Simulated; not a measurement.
The hassium ion Hs+, 107 electrons, occupied as [Rn] 5f14 6d5 7s2 (the NIST ground configuration).

Method: scalar-relativistic Kohn-Sham, r2SCAN, spin-unpolarised, spherical densities, finite nucleus; meta-GGA in the generalised Kohn-Sham scheme; Fermi nuclear charge, rms radius 5.97 fm (estimated from 0.836 A^(1/3) + 0.57 fm); computed with a radial shooting solver on a logarithmic mesh with Libxc functionals.

Energy parts (hartree):
| part | energy |
|---|---|
| total | -42530.1590 |
| kinetic | 54628.2281 |
| electron-nucleus | -111820.9149 |
| Hartree | 15298.2352 |
| exchange-correlation | -635.7074 |

Orbitals (lengths in bohr, moments of r in powers of bohr; r(max) is where P^2 peaks):
\begin{tabular}{lrrrrr}
orbital & occ. & eigenvalue (hartree) & <r^2> & <r^4> & r(max) \\ \hline
1s & 2 & -6405.825 & 0.0001598 & 7.846e-08 & 0.005801 \\
2s & 2 & -1282.771 & 0.002333 & 9.792e-06 & 0.03681 \\
2p & 6 & -988.3146 & 0.002341 & 0.00001108 & 0.03346 \\
3s & 2 & -341.0336 & 0.01509 & 0.0003462 & 0.1059 \\
3p & 6 & -261.8297 & 0.01763 & 0.0004874 & 0.1132 \\
3d & 10 & -209.7714 & 0.01499 & 0.0003899 & 0.09364 \\
4s & 2 & -95.79104 & 0.06765 & 0.006515 & 0.2348 \\
4p & 6 & -70.06772 & 0.08376 & 0.01015 & 0.2595 \\
4d & 10 & -50.14629 & 0.09044 & 0.01239 & 0.2621 \\
4f & 14 & -31.11189 & 0.08291 & 0.01165 & 0.2222 \\
5s & 2 & -24.05689 & 0.2674 & 0.09921 & 0.4718 \\
5p & 6 & -15.66447 & 0.3529 & 0.1756 & 0.5352 \\
5d & 10 & -8.54120 & 0.4599 & 0.3125 & 0.5903 \\
6s & 2 & -4.27988 & 1.179 & 1.973 & 0.9553 \\
6p & 6 & -2.14256 & 1.873 & 5.191 & 1.160 \\
5f & 14 & -1.98012 & 0.7526 & 1.006 & 0.6684 \\
7s & 2 & -0.58543 & 7.550 & 84.69 & 2.285 \\
6d & 5 & -0.52513 & 4.405 & 33.66 & 1.564 \\
\end{tabular}

The highest occupied level is 6d at -14.289 eV. The electron density at the nucleus is 2.82e+07 e/bohr^3 (large components only). For comparison, the ionisation energy in NIST's Atomic Spectra Database is 18.2 eV (semi-empirical). In exact Kohn-Sham theory the highest level is minus the ionisation energy, but local and semilocal functionals leave it too shallow, through self-interaction and a potential that decays too fast; potentials with the right tail come closer. The density falls to 0.001 e/bohr^3 at r = 4.29 bohr. Summed over all electrons, <r^2> = 71.52 bohr^2, which gives a Langevin (diamagnetic) susceptibility term of -56.6 x 10^-6 cm^3/mol.

Beside tabulated values, note that spin-unpolarised runs miss the spin-polarisation part of the exchange energy of open shells, and scalar-relativistic runs lack spin-orbit coupling.

Timing: the calculation behind this took 0.23 s (wall time) on one thread of Arm Neoverse N1. The host was shared, so the time is rough.
